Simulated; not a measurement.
Species: Ac IV. Configuration: [Rn]. Calculated with a radial shooting solver on a logarithmic mesh with Libxc functionals: scalar-relativistic Kohn-Sham, PBE, spin-polarised, spherical densities, finite nucleus; Fermi nuclear charge, rms radius 5.6697 fm.

Unscreened Slater integrals over Kohn-Sham orbitals (eV). They are taken over the spin-up orbitals.

integral     value
F0(6p,6p)   12.735
F2(6p,6p)   7.0080
F0(6p,6s)   13.817
G1(6p,6s)   8.7250
F0(6p,5d)   15.470
F2(6p,5d)   5.2277
G1(6p,5d)   1.6403
G3(6p,5d)   1.5406
F0(6p,5p)   15.832
F2(6p,5p)   4.4216
G0(6p,5p)  0.76407
G2(6p,5p)   1.0526
F0(6s,6s)   15.392
F0(6s,5d)   18.087
G2(6s,5d)   3.2685
F0(6s,5p)   18.652
G1(6s,5p)   1.6131
F0(5d,5d)   25.495
F2(5d,5d)   13.524
F4(5d,5d)   9.1849
F0(5d,5p)   27.560
F2(5d,5p)   14.361
G1(5d,5p)   17.836
G3(5d,5p)   11.230
F0(5p,5p)   30.364
F2(5p,5p)   16.412

Cost: the run behind this took 0.32 s (wall time) on one thread (processor not recorded).
